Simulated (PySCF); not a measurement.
Cost against size for one kind of job: PBE0-D3(BJ)/def2-SVP geometry optimisation, gas phase, def2 core potentials past Kr (PySCF); work: geometry optimisation from a GFN2-xTB start. Hardware: one thread, x86-64 server, shared host. Other jobs ran on the host; a repeat could differ by tens of per cent or more.

| species (SMILES) | atoms | electrons | basis functions | SCF cycles | gradient evaluations | wall time |
| --- | --- | --- | --- | --- | --- | --- |
| [NH3]->[Cu][I] | 6 | 92 | 86 | 42 | 5 | 29 s |
| [O]=[Mn-2](=[O])(=[O])=[O] (charge -2 and doublet state) | 5 | 59 | 87 | 55 | 4 | 29 s |
| [O]=[Mn-3](=[O])(=[O])=[O] (charge -3 and triplet state) | 5 | 60 | 87 | 70 | 4 | 37 s |
| [PH3]->[Cu][Br] | 6 | 82 | 96 | 31 | 5 | 13 s |
| CC1=C(F)[C@@H]1O | 11 | 46 | 109 | 85 | 12 | 42 s |
| O[C@H]1CC=C1F | 11 | 46 | 109 | 61 | 9 | 32 s |
| C#C[SiH2]P[SiH2] (doublet state) | 11 | 61 | 112 | 65 | 9 | 59 s |
| FCCC(F)(F)F | 11 | 58 | 118 | 43 | 6 | 28 s |
| N#CSc1ccoc1 | 11 | 64 | 131 | 57 | 8 | ? |
| C[CH](C)[GaH2-][AsH3+] | 17 | 94 | 166 | 56 | 9 | ? |
| CC(C)[AsH2+][GaH3-] | 17 | 94 | 166 | 88 | 15 | 4.7 min |

**Question.** Estimate the withheld figures.

**Answer.** `N#CSc1ccoc1`: 58 s; `C[CH](C)[GaH2-][AsH3+]`: 96 s.

**Question.** With all rows, how does the wall time grow with the number of basis functions N?

**Answer.** A straight line through log(time) against log(N) has slope 2.7 between N = 86 and 166, and the rows scatter about it by a factor of about 1.7 (standard error of the fit). This is a fit to these rows, whose iteration counts differ, not the method's formal scaling.

**Question.** Which species took longest, and how many times the shortest run?

**Answer.** `CC(C)[AsH2+][GaH3-]`, at 4.7 min: about 22 times the shortest (13 s).
